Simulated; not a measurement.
Reaction (cleavage of the Zn–Ga bond): `CO[CH2][GaH][ZnH]` + H–F → `[F][ZnH]` + `CO[CH2][GaH2]`

Program: an electronic-structure code. Geometries: PBE0-D4/def2-TZVP. ΔE: electronic, gas phase. CBS: MP2 limit from def2 TZ/QZ plus the TZ coupled-cluster correction, frozen cores. This one scheme is used for every species. Functionals use def2-TZVPP. For Ga outer-core shells are correlated without core-valence functions, which leaves a few kJ/mol of doubt a bond. Scalar relativity is left out up to krypton. Each species was taken in one conformer, which may not be the lowest.

```csv
level,ΔE (kcal/mol),difference from CCSD(T)/CBS
revPBE-D4,-7.6,2.1
r2SCAN,-11.3,-1.6
r2SCANh,-10.9,-1.2
CAM-B3LYP,-13.9,-4.2
HF/def2-TZVPP,-15.3,-5.6
MP2/def2-TZVPP,-10.7,-1.0
CCSD/def2-TZVPP,-10.9,-1.2
CCSD(T)/def2-TZVPP,-10.1,-0.4
SCS-MP2/def2-QZVPP,-12.8,-3.1
MP2/CBS(def2),-10.3,-0.6
CCSD(T)/CBS,-9.7,0
```

Largest T1 diagnostic among the species: 0.018.

At CCSD(T), def2-SVP lies −1.8 kcal/mol from the extrapolated value and def2-TZVPP −0.4 kcal/mol. In def2-TZVPP, CCSD(T) changes the Hartree–Fock value by +5.2 kcal/mol (the triples alone add +0.8 kcal/mol) and MP2 by +4.6 kcal/mol. The D4 term adds +1.9 kcal/mol with B3LYP and +1.1 kcal/mol with PBE0; it sums over pairs of atoms, weighted by their polarisabilities, and B3LYP, whose exchange is more repulsive, gets the larger term.

B3LYP here is the variant with VWN-RPA as its local correlation; programs differ in this.

Wall times of runs on species here (2 to 11 atoms): CCSD(T)/def2-QZVPP single point, 0.75 s on 2 threads; CCSD(T)/def2-TZVPP single point (2 runs), 0.25 s to 2.7 min each on 2 to 4 threads. The processor was Arm Neoverse V1 (where recorded). Some hosts were shared with other jobs. The program was a development build.
